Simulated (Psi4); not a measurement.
BO, charge +1, singlet, at a GFN2-xTB geometry (a state made from the parent by changing its charge).

The Psi4 input:
```
memory 2 GB

molecule {
1 1
B    -0.00000000   -0.00000000   -0.70456544
O     0.00000000    0.00000000    0.44035340
}

set {
  basis 6-311g**
}

energy('tpss')
print_variables()
```

Task: What does this run give for the nuclear repulsion energy, number of basis functions, total energy?

Result: 
The nuclear repulsion energy is 18.4879 Eh and the number of basis functions is 36. The total energy comes out as -99.5840 Eh.
